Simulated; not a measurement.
Program: an electronic-structure code.

Input:

```yaml
crystal:
  periodic: [false, false, false]
  atoms:
    - { symbol: Ga, position_ang: [-0.008764, -0.235883, 0.151586] }
    - { symbol: O, position_ang: [0.010415, -0.608406, 1.903319] }
    - { symbol: H, position_ang: [-0.896568, -0.595391, 2.26485] }
    - { symbol: Cl, position_ang: [1.833742, -0.331653, -0.929166] }
    - { symbol: Cl, position_ang: [-1.852459, 0.154001, -0.888311] }
    - { symbol: H, position_ang: [0.357378, 2.390541, 0.664981] }
    - { symbol: H, position_ang: [0.354054, 2.012391, 1.337641] }
basis:
  gaussian: { orbitals: def2-SVP }
hamiltonian:
  xc: pbe
  dispersion: d4
neb:
  order_check: false
  images: 5
  f_tol: 0.03
  max_iterations: 8
  final_atoms:
    - { symbol: Ga, position_ang: [0.21922893, 0.68500291, -0.18224923] }
    - { symbol: O, position_ang: [0.06443669, 0.08874907, 1.87055734] }
    - { symbol: H, position_ang: [-0.83580251, -0.31014913, 1.79897273] }
    - { symbol: Cl, position_ang: [1.7845395, -0.62418571, -0.91593146] }
    - { symbol: Cl, position_ang: [-1.81840832, -0.12899018, -0.47244055] }
    - { symbol: H, position_ang: [0.41347557, 2.2340796, -0.08218587] }
    - { symbol: H, position_ang: [5.97032815, 6.84109345, 8.48817704] }
  initial_path: idpp
```

Launched with:

```bash
$ dft run input.yaml --threads 2 --pin off --max-ram 3072MiB --backend cpu --events-out ev --progress --plain --runs-dir out
```

Task: Is this a sound run?

Result: One atom of the last end point was typed 6 Å (or 6 cell lengths) along each axis away from where it belongs. The program accepted the input, but its numbers aren't properties of this system. It did not converge within its limit.

```
NEB end point (image 0): max|allowed force component| = 1.930e-2 eV/Å (the criterion of neb.relax_end_points is 1.000e-2)
WARN: NEB end point (image 6): max|allowed force component| = 1.489e0 eV/Å (the criterion of neb.relax_end_points is 1.000e-2). That is over neb.f_tol: it is no minimum, so the barrier can be far off. Relax it first
NEB iter   1: max|band force component| = 2.280e0 eV/Å  barrier→ = 6.2090 eV  barrier← = 0.1766 eV  Δτ_max = 0.2000 Å  (1246 SCF iters)
NEB iter   2: max|band force component| = 1.411e0 eV/Å  barrier→ = 6.0325 eV  barrier← = 0.0000 eV  Δτ_max = 0.2000 Å  (396 SCF iters)
NEB iter   3: max|band force component| = 1.406e0 eV/Å  barrier→ = 6.0325 eV  barrier← = 0.0000 eV  Δτ_max = 0.1012 Å  (417 SCF iters)
NEB iter   4: max|band force component| = 7.369e-1 eV/Å  barrier→ = 6.0325 eV  barrier← = 0.0000 eV  Δτ_max = 0.2000 Å  (433 SCF iters)
NEB iter   5: max|band force component| = 4.059e-1 eV/Å  barrier→ = 5.5131 eV  barrier← = -0.5194 eV  CI = image 5  Δτ_max = 0.1896 Å  (369 SCF iters)
NEB iter   6: max|band force component| = 2.330e-1 eV/Å  barrier→ = 5.4995 eV  barrier← = -0.5330 eV  CI = image 5  Δτ_max = 0.0670 Å  (336 SCF iters)
NEB iter   7: max|band force component| = 8.307e-2 eV/Å  barrier→ = 5.4938 eV  barrier← = -0.5386 eV  CI = image 5  Δτ_max = 0.0303 Å  (302 SCF iters)
NEB iter   8: max|band force component| = 3.246e-2 eV/Å  barrier→ = 5.4925 eV  barrier← = -0.5399 eV  CI = image 5  Δτ_max = 0.0290 Å  (286 SCF iters)
Error: NEB band did not converge after 8 iterations: max|band force component| = 3.25e-2 eV/Å (threshold 3.0e-2); raise `neb.max_iterations` in a new run, which can start from the last band evaluated (`neb.initial_path`, with `crystal.atoms` and `neb.final_atoms` set to its first and last images), …
```

Time and hardware: the PBE-D4/def2-SVP path search behind this (7 atoms in its input) lasted 69 s of wall time on 2 threads of Intel Xeon 6975P-C (Granite Rapids), with a peak memory of 0.2 GiB. The host was shared, and the program was a development build.
